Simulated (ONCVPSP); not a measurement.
Cu (Z = 29) ONCV: all-electron and pseudo phase curves

| Item | Value |
| --- | --- |
| Element | copper (Cu) |
| Generator | ONCVPSP 4.0.1 |
| Type | optimised norm-conserving Vanderbilt (ONCV) |
| Functional | PBEsol |
| Relativity | scalar-relativistic |
| Frozen core | [Ne] 3s2 |
| Valence charge | 17 |
| Reference configuration | 3p6 3d10 4s1 |
| Partial waves | 4s: rc 2.20 bohr, ncon 4, nbas 8, qcut 2.4 1/bohr, 1 projector; 3p: rc 1.05 bohr, ncon 5, nbas 9, qcut 11.5 1/bohr, 2 projectors, debl 2.7 Ha; 3d: rc 1.00 bohr, ncon 3, nbas 7, qcut 19.1 1/bohr, 1 projector |
| Local potential | polynomial inside 1.00 bohr (lpopt 2, dvloc0 0 Ha) |
| Core correction | Teter function, fcfact 5.25, rcfact 1.05 |

The phase is arctan(r·R′/R) of the radial function R(r), unwrapped; energies in Ha, scanned from -4 to 5 Ha. A pole is an energy at which the radial function vanishes at the test radius. The pseudo phase is shifted by a multiple of π to meet the all-electron one at the reference energy, and phase errors are pseudo minus all-electron; the curves can meet again beyond the range given. Levels narrower than the energy grid can be missing from the lists of poles. Where the grid stepped over a known ghost or core level, its pole and its step of π were put in at the level’s energy.

```
channel  radius (bohr)  reference energy (Ha)  poles, all-electron  poles, pseudo  unbroken range about the reference energy with phases within 0.05 rad  phase error 1 Ha above the reference energy (rad)
      s           2.24                  -0.17                 1.23    -0.33, 1.32                                                            -0.3 to 3.1                                             +0.014
      p           1.06                  -2.65                -0.94          -0.94                                                        the whole range                                             -0.000
      d           1.01                  -0.19                 1.93           2.05                                                              below 3.9                                             +0.005
```

Note: ghosts flagged at negative energy: s at -9.0 eV; no localised positive-energy state flagged. A true bound ghost makes a file unfit for plane-wave use.

Phases in the p channel:

| E (Ha) | all-electron | pseudo |
| --- | --- | --- |
| -3.98 | -0.267 | -0.267 |
| -3.74 | -0.525 | -0.525 |
| -3.50 | -0.749 | -0.749 |
| -3.26 | -0.930 | -0.930 |
| -3.02 | -1.072 | -1.072 |
| -2.78 | -1.182 | -1.182 |
| -2.54 | -1.268 | -1.268 |
| -2.30 | -1.338 | -1.338 |
| -2.06 | -1.395 | -1.395 |
| -1.82 | -1.443 | -1.443 |
| -1.58 | -1.484 | -1.484 |
| -1.34 | -1.520 | -1.520 |
| -1.10 | -1.552 | -1.552 |
| -0.86 | -1.580 | -1.580 |
| -0.62 | -1.606 | -1.606 |
| -0.38 | -1.630 | -1.630 |
| -0.14 | -1.653 | -1.653 |
| 0.10 | -1.675 | -1.675 |
| 0.34 | -1.696 | -1.696 |
| 0.58 | -1.716 | -1.716 |
| 0.82 | -1.736 | -1.736 |
| 1.06 | -1.757 | -1.757 |
| 1.30 | -1.777 | -1.777 |
| 1.54 | -1.798 | -1.798 |
| 1.78 | -1.820 | -1.820 |
| 2.02 | -1.843 | -1.843 |
| 2.26 | -1.867 | -1.867 |
| 2.50 | -1.893 | -1.893 |
| 2.74 | -1.921 | -1.921 |
| 2.98 | -1.952 | -1.952 |
| 3.22 | -1.985 | -1.985 |
| 3.46 | -2.023 | -2.022 |
| 3.70 | -2.065 | -2.065 |
| 3.94 | -2.113 | -2.112 |
| 4.18 | -2.167 | -2.167 |
| 4.42 | -2.231 | -2.231 |
| 4.66 | -2.305 | -2.305 |
| 4.90 | -2.392 | -2.392 |

The ONCVPSP run behind this took 2.1 s of wall time on one thread (processor not recorded).
